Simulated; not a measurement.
The nickel ion Ni+, configuration [Ar] 3d9 (the NIST ground configuration).

Method: scalar-relativistic Kohn-Sham, revPBE, spin-polarised, spherical densities, finite nucleus; open shells are filled with parallel spins first; Fermi nuclear charge, rms radius 3.7757 fm; computed with a radial shooting solver on a logarithmic mesh with Libxc functionals.

Energy parts (eV):
total: -41373.803
kinetic: 41947.839
electron-nucleus: -99203.624
Hartree: 17609.242
exchange-correlation: -1727.260

Orbitals (lengths in bohr, moments of r in powers of bohr):
| orbital | occ. | eigenvalue (eV) | <1/r> | <r^2> |
|---|---|---|---|---|
| 1s up | 1 | -8216.079 | 28.10 | 0.003934 |
| 1s down | 1 | -8216.082 | 28.10 | 0.003934 |
| 2s up | 1 | -984.6119 | 6.071 | 0.07078 |
| 2s down | 1 | -984.0978 | 6.074 | 0.07073 |
| 2p up | 3 | -847.2857 | 5.957 | 0.05690 |
| 2p down | 3 | -846.9022 | 5.959 | 0.05685 |
| 3s up | 1 | -114.8047 | 1.909 | 0.6393 |
| 3s down | 1 | -113.7378 | 1.907 | 0.6404 |
| 3p up | 3 | -75.2409 | 1.757 | 0.7289 |
| 3p down | 3 | -74.1918 | 1.754 | 0.7313 |
| 3d up | 5 | -13.2823 | 1.314 | 1.549 |
| 3d down | 4 | -12.3490 | 1.299 | 1.629 |
| 4s up | 0 | -11.5048 | 0.4827 | 8.312 |
| 4s down | 0 | -11.2441 | 0.4761 | 8.522 |
| 4p up | 0 | -6.4855 | 0.3562 | 14.78 |
| 4p down | 0 | -6.3484 | 0.3498 | 15.27 |

The highest occupied level is 3d down at -12.349 eV. For comparison, the ionisation energy in NIST's Atomic Spectra Database is 18.169 eV (measured). In exact Kohn-Sham theory the highest level is minus the ionisation energy, but local and semilocal functionals leave it too shallow, through self-interaction and a potential that decays too fast; potentials with the right tail come closer. Spin moment in Bohr magnetons: 1. Summed over all electrons, <r^2> = 20.41 bohr^2, which gives a Langevin (diamagnetic) susceptibility term of -16.2 x 10^-6 cm^3/mol. The density falls to 0.001 e/bohr^3 at r = 3.38 bohr. The electron density at the nucleus is 1.978e+04 e/bohr^3 (large components only). The spin density at the nucleus is -0.3043 e/bohr^3 (1s -0.0076, 2s -0.6432, 3s 0.3465).

The run behind this took 0.2 s (wall time) on one thread (processor not recorded).
